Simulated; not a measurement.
Valence configurations of the curium ion Cm2+ (all share [Rn]). Calculated with a radial shooting solver on a logarithmic mesh with Libxc functionals: Dirac Kohn-Sham, PBEsol, spin-unpolarised, spherical densities, finite nucleus; open shells are shared between the two j in proportion to 2j + 1; Fermi nuclear charge, rms radius 5.8153 fm. Order these by energy: 5f8; 5f7 7s0.5 7p0.5; 5f7 7p1; 5f6 6d1 7s1; 5f7.5 6d0.5; 5f6 6d2; 5f6 7s2; 5f7 7s1; 5f7 6d1; 5f6 7p2.

Answer. From the lowest, in eV above it: 5f8 0.000; 5f7.5 6d0.5 2.077; 5f7 7s1 3.616; 5f7 6d1 4.749; 5f7 7s0.5 7p0.5 6.344; 5f7 7p1 9.065; 5f6 7s2 11.117; 5f6 6d1 7s1 11.423; 5f6 6d2 12.020; 5f6 7p2 23.241. NIST lists [Rn] 5f8 as the ground configuration; this level of theory agrees among the configurations tried. The energies are those of spherical spin-averaged densities, not of single terms.

Run times: 10 timed runs behind this needed 0.22 to 0.25 s of wall time each (median 0.23 s), on one thread (processor not recorded).
